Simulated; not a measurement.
Reaction (ligand exchange at the Al–C bond): `[NH2][AlH][CH2][SiH3]` + `[SiH3]N[SiH3]` → `[NH2][AlH][N]([SiH3])[SiH3]` + `C[SiH3]`

Gas-phase electronic energies from the program, PBE0-D4/def2-TZVP geometries. CCSD(T)/CBS is the MP2 limit (def2-TZVPP, def2-QZVPP) plus CCSD(T) − MP2 in def2-TZVPP, frozen cores. This one scheme is used for every species. DFT in def2-TZVPP. Each species was taken in one conformer, which may not be the lowest.

(1) Is it downhill or uphill in electronic energy at CCSD(T)/CBS, and by how much? (An estimate is asked.)

(2) What do these levels give: PBE0-D4, ωB97M-V, B2PLYP, PBE, r2SCAN, PBE0, HF/def2-TZVPP, MP2/def2-TZVPP, SCS-MP2/def2-TZVPP, CCSD/def2-TZVPP, HF/def2-QZVPP, SCS-MP2/def2-QZVPP? (Estimate.)

Largest T1 diagnostic among the species: 0.012.

Answers

(1) Computed: Downhill: ΔE = -92.8 kJ/mol.

(2) Computed: PBE0-D4 -88.0, ωB97M-V -90.5, B2PLYP -91.6, PBE -82.7, r2SCAN -91.9, PBE0 -84.7, HF/def2-TZVPP -91.9, MP2/def2-TZVPP -95.8, SCS-MP2/def2-TZVPP -95.7, CCSD/def2-TZVPP -93.4, HF/def2-QZVPP -92.7, SCS-MP2/def2-QZVPP -95.1 kJ/mol.

The D4 term adds −6.1 kJ/mol with B3LYP and −3.3 kJ/mol with PBE0; it sums over pairs of atoms, weighted by their polarisabilities, and B3LYP, whose exchange is more repulsive, gets the larger term.

B3LYP here is the variant with VWN-RPA as its local correlation; programs differ in this.

Wall times of runs on species here (8 to 14 atoms): PBE0-D4/def2-TZVPP single point (4 runs), 0.7 to 6 s each; PBE0-D4/def2-TZVP vibrational analysis (3 runs), 18 s to 2.8 min each. They ran on 2 to 4 threads of various AMD EPYC and Arm Neoverse processors (where recorded). Some hosts were shared, and the program was a development build.
